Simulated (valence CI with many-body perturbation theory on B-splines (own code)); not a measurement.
E1 transitions of Fl33+

Computed by relativistic CI+MBPT: three valence electrons over a frozen Dirac-Fock core [Xe] 4f14 5d10, radial functions for each j: 7 s, 7 p, 7 d, 7 f, 4 g, 2 h, with the one-electron correlation potential Σ1 (screened to all orders), the two-electron term Σ2, the three-electron term Σ3, Breit, model QED; selected single and double excitations, second order for the rest, scaled by the run's own slope (own B-spline code, finite nucleus).

No measured spectrum was set against this ion. As an estimate, large intervals hold to a few tenths of a per cent, small ones and those within an open d or f shell to about a per cent. Excitations out of the core, of the other parity, are not computed and may begin above about 169 eV (a cautious bound); beyond it only levels of the ground parity were kept, without lifetimes. The start configuration was taken from a lighter ion of the sequence.

Lines 151 to 200 of 545 in falling wavelength, among levels below 168.88 eV, chosen from the strongest by gf and those to the six lowest levels. Wavelengths and rates use the calculated energies. Electric multipoles are in the length gauge, E1 and E2 with the static RPA response of the core. Weak lines are less certain than strong ones. Lines between different terms over intervals too small for the method are left out, as are lines whose strength nearly cancels.

Levels are named by their leading jj configuration (3d3/2^4 stands for four electrons in 3d with j = 3/2), which in mixed levels can hold well under half, so a name can repeat and another be missing. Letters in brackets count levels of one name in rising energy.

| λ vac (Å) | Upper | Lower | A (s⁻¹) | log gf | Branch % |
| --- | --- | --- | --- | --- | --- |
| 225.9 | (5f5/2 5f7/2 6p1/2) J=3/2 [b] | (5f5/2 5f7/2 6s) J=3/2 [b] | 8.53e+09 | -0.58 | 40.5 |
| 225.9 | (5f7/2^2 6p1/2) J=5/2 | (5f7/2^2 6s) J=5/2 | 9.46e+09 | -0.36 | 46.2 |
| 225.1 | (5f5/2^2 6p1/2) J=3/2 | (5f5/2^2 6s) J=3/2 | 3.99e+09 | -0.92 | 19.6 |
| 224.4 | (5f7/2^2 6p1/2) J=9/2 | (5f7/2^2 6s) J=9/2 | 8.67e+09 | -0.18 | 42.4 |
| 224.3 | (5f5/2 5f7/2 6p1/2) J=9/2 [b] | (5f5/2 5f7/2 6s) J=7/2 [a] | 2.97e+09 | -0.65 | 14.4 |
| 223.6 | (5f7/2^2 6p1/2) J=13/2 | (5f7/2^2 6s) J=13/2 | 8.86e+09 | -0.03 | 43.1 |
| 222.8 | (5f5/2 5f7/2 6p1/2) J=9/2 [b] | (5f5/2 5f7/2 6s) J=9/2 [a] | 1.09e+08 | -2.09 | 0.5 |
| 222.4 | (5f5/2^2 6p1/2) J=7/2 | (5f5/2^2 6s) J=7/2 | 6.19e+09 | -0.44 | 29.5 |
| 222.2 | (5f5/2 5f7/2 6p1/2) J=3/2 [a] | (5f5/2 5f7/2 6s) J=5/2 [a] | 1.51e+09 | -1.35 | 7.7 |
| 222.1 | (5f5/2 6p1/2^2) J=5/2 | (5f5/2 6s 6p1/2) J=5/2 [b] | 1.54e+10 | -0.17 | 31.3 |
| 221.7 | (5f5/2 5f7/2 6p1/2) J=7/2 [b] | (5f5/2 5f7/2 6s) J=7/2 [a] | 6.54e+08 | -1.41 | 3.1 |
| 221.6 | (5f5/2 6p1/2^2) J=5/2 | (5f5/2 6s 6p1/2) J=3/2 | 1.00e+10 | -0.35 | 20.4 |
| 221.5 | (5f5/2 5f7/2 6p1/2) J=9/2 [b] | (5f5/2 5f7/2 6s) J=11/2 [a] | 4.91e+09 | -0.44 | 23.8 |
| 220.2 | (5f5/2 5f7/2 6p1/2) J=7/2 [b] | (5f5/2 5f7/2 6s) J=9/2 [a] | 3.32e+09 | -0.71 | 15.8 |
| 220.1 | (5f7/2 6p1/2^2) J=7/2 | (5f7/2 6s 6p1/2) J=7/2 [b] | 1.63e+10 | -0.02 | 32.5 |
| 219.8 | (5f7/2 6p1/2^2) J=7/2 | (5f7/2 6s 6p1/2) J=5/2 | 1.11e+10 | -0.19 | 22.2 |
| 219.6 | (5f5/2 5f7/2 6p1/2) J=3/2 [b] | (5f5/2 5f7/2 6s) J=5/2 [b] | 2.23e+09 | -1.19 | 10.6 |
| 219.5 | (5f5/2 5f7/2 6p1/2) J=3/2 [b] | (5f5/2 5f7/2 6s) J=3/2 [a] | 2.58e+09 | -1.13 | 12.2 |
| 219.3 | (5f5/2 5f7/2 6p1/2) J=5/2 [b] | (5f5/2 5f7/2 6s) J=7/2 [b] | 3.50e+08 | -1.82 | 1.7 |
| 218.3 | (5f5/2 6p1/2^2) J=5/2 | (5f5/2 6s 6p1/2) J=7/2 | 2.16e+10 | -0.03 | 44.0 |
| 217.5 | (5f7/2 6p1/2^2) J=7/2 | (5f7/2 6s 6p1/2) J=9/2 | 2.08e+10 | 0.07 | 41.6 |
| 217.2 | (5f5/2 5f7/2 6p1/2) J=11/2 [b] | (5f5/2 5f7/2 6s) J=9/2 [b] | 5.01e+07 | -2.37 | 0.2 |
| 217.1 | (5f5/2 5f7/2 6p1/2) J=5/2 [b] | (5f5/2 5f7/2 6s) J=5/2 [a] | 2.44e+08 | -1.98 | 1.2 |
| 213.8 | (5f5/2 5f7/2 6p1/2) J=13/2 | (5f5/2 5f7/2 6s) J=11/2 [a] | 4.00e+08 | -1.42 | 2.1 |
| 212.9 | (5f5/2 5f7/2 6p1/2) J=5/2 [b] | (5f5/2 5f7/2 6s) J=7/2 [a] | 1.55e+09 | -1.20 | 7.5 |
| 211.9 | (5f5/2 5f7/2 6p1/2) J=11/2 [b] | (5f5/2 5f7/2 6s) J=9/2 [a] | 2.22e+08 | -1.75 | 1.1 |
| 211.1 | (5f7/2 6s 6p1/2) J=7/2 [a] | (5f5/2 6s^2) J=5/2 | 7.77e+07 | -2.38 | 11.5 |
| 210.2 | (5f5/2 5f7/2 6p1/2) J=3/2 [b] | (5f5/2 5f7/2 6s) J=5/2 [a] | 5.56e+08 | -1.83 | 2.6 |
| 209.0 | (5f5/2 6s 6p1/2) J=7/2 | (5f7/2^3) J=5/2 | 2.85e+08 | -1.83 | 3.0 |
| 206.0 | (5f5/2 6s 6p1/2) J=3/2 | (5f7/2^3) J=5/2 | 2.93e+08 | -2.13 | 3.0 |
| 205.9 | (5f5/2 6p1/2^2) J=5/2 | (5f5/2 6s 6p1/2) J=5/2 [a] | 1.91e+09 | -1.14 | 3.9 |
| 205.6 | (5f5/2 6s 6p1/2) J=5/2 [b] | (5f7/2^3) J=5/2 | 2.92e+08 | -1.95 | 2.9 |
| 205.3 | (5f7/2 6p1/2^2) J=7/2 | (5f7/2 6s 6p1/2) J=7/2 [a] | 1.42e+09 | -1.14 | 2.8 |
| 204.4 | (5f7/2^2 6p1/2) J=11/2 | (5f5/2 5f7/2 6s) J=11/2 [b] | 1.84e+08 | -1.86 | 0.9 |
| 201.3 | (5f7/2^2 6p1/2) J=11/2 | (5f5/2 5f7/2 6s) J=13/2 | 6.52e+07 | -2.32 | 0.3 |
| 201.1 | (5f5/2 5f7/2 6p1/2) J=7/2 [a] | (5f5/2^2 6s) J=5/2 | 2.35e+08 | -1.94 | 1.2 |
| 200.9 | (5f7/2^2 6p1/2) J=13/2 | (5f5/2 5f7/2 6s) J=11/2 [b] | 8.63e+07 | -2.14 | 0.4 |
| 199.3 | (5f5/2 5f7/2 6p1/2) J=5/2 [a] | (5f5/2^2 6s) J=5/2 | 9.88e+07 | -2.45 | 0.5 |
| 198.3 | (5f5/2 5f7/2 6p1/2) J=3/2 [b] | (5f5/2^2 6s) J=1/2 | 2.99e+08 | -2.15 | 1.4 |
| 197.8 | (5f7/2^2 6p1/2) J=13/2 | (5f5/2 5f7/2 6s) J=13/2 | 1.54e+08 | -1.90 | 0.7 |
| 197.7 | (5f7/2 6s 6p1/2) J=5/2 | (5f5/2 6s^2) J=5/2 | 1.15e+08 | -2.39 | 1.1 |
| 197.4 | (5f7/2 6s 6p1/2) J=7/2 [b] | (5f5/2 6s^2) J=5/2 | 1.43e+08 | -2.17 | 1.3 |
| 197.0 | (5f5/2 5f7/2 6p1/2) J=11/2 [a] | (5f5/2^2 6s) J=9/2 | 4.77e+08 | -1.48 | 2.4 |
| 196.7 | (5f5/2 5f7/2 6p1/2) J=9/2 [a] | (5f5/2^2 6s) J=9/2 | 1.10e+08 | -2.20 | 0.6 |
| 195.5 | (5f7/2^2 6p1/2) J=7/2 | (5f5/2 5f7/2 6s) J=7/2 [b] | 1.50e+08 | -2.16 | 0.7 |
| 194.7 | (5f7/2^2 6p1/2) J=5/2 | (5f5/2 5f7/2 6s) J=3/2 [b] | 3.55e+08 | -1.92 | 1.7 |
| 194.6 | (5f5/2 5f7/2 6p1/2) J=7/2 [b] | (5f5/2^2 6s) J=5/2 | 2.27e+08 | -1.99 | 1.1 |
| 193.5 | (5f7/2^2 6p1/2) J=7/2 | (5f5/2 5f7/2 6s) J=9/2 [b] | 1.41e+08 | -2.20 | 0.7 |
| 193.0 | (5f7/2^2 6p1/2) J=9/2 | (5f5/2 5f7/2 6s) J=7/2 [b] | 3.36e+08 | -1.73 | 1.6 |
| 191.3 | (5f7/2^2 6p1/2) J=3/2 | (5f5/2 5f7/2 6s) J=5/2 [b] | 1.59e+08 | -2.46 | 0.8 |

Q: How does gf follow from A for the line at 223.6 Å?

A: gf = 1.4992 × (2J+1)_upper × A / σ², with σ = 447169 cm⁻¹ and 2J+1 = 14: gf = 0.930.

Run time: the run behind this took 83 s of wall time on one thread of Intel Xeon at 2.3 GHz. The host was shared, so the time is rough.
